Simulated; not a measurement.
Consider the formal exchange of groups at the Al–N bond: `[NH2][AlH][SiH3]` + `CC(C)CCCl` → `[SiH3][AlH][CH2]CCl` + `CC(C)N`.

Computed with an electronic-structure code on PBE0-D4/def2-TZVP structures; ΔE is electronic, products minus reactants. CCSD(T)/CBS adds triple-zeta CCSD(T) − MP2 to the extrapolated MP2 energy (def2 sets, frozen cores). DFT in def2-TZVPP. B3LYP here is the variant with VWN-RPA as its local correlation; programs differ in this. One conformer a species, not always the lowest.

| level | ΔE (eV) |
| --- | --- |
| PBE0-D4 | 1.35 |
| B3LYP-D4 | 1.40 |
| ωB97X-V | 1.41 |
| PBE0 | 1.33 |
| B3LYP | 1.36 |
| HF/def2-TZVPP | 1.40 |
| CCSD/def2-TZVPP | 1.45 |
| MP2/def2-QZVPP | 1.50 |

Q: What does CCSD(T)/CBS give? (Best estimate.)

A: The calculation gave: +1.45 eV. The listed levels differ from it by -0.10, -0.05, -0.04, -0.12, -0.09, -0.05, 0.00, 0.05 eV.

Largest T1 diagnostic among the species: 0.013.

From PBE to PBE0 (25 % exact exchange), in def2-TZVPP and without D4, ΔE moves by +0.03 eV. In def2-TZVPP, CCSD(T) changes the Hartree–Fock value by +0.05 eV (the triples alone add +0.00 eV) and MP2 changes it by +0.11 eV. The D4 term adds +0.04 eV with B3LYP and +0.02 eV with PBE0; it sums over pairs of atoms, weighted by their polarisabilities, and B3LYP, whose exchange is more repulsive, gets the larger term.

CCSD(T)/CBS has its own doubt, a few kJ/mol and more with outer-core shells, so smaller differences from it don't rank the levels.

Wall times of runs on species here (9 to 17 atoms): PBE0-D4/def2-TZVPP single point (4 runs), 2.2 to 16 s each on 2 to 4 threads, plus one NVIDIA H100 GPU for one of the runs; PBE0-D4/def2-TZVP vibrational analysis (2 runs), 72 s to 1.7 min each on 2 to 4 threads. They ran on various AMD EPYC and Arm Neoverse processors. The hosts and some GPUs were shared, so the times are rough. The program was a development build.
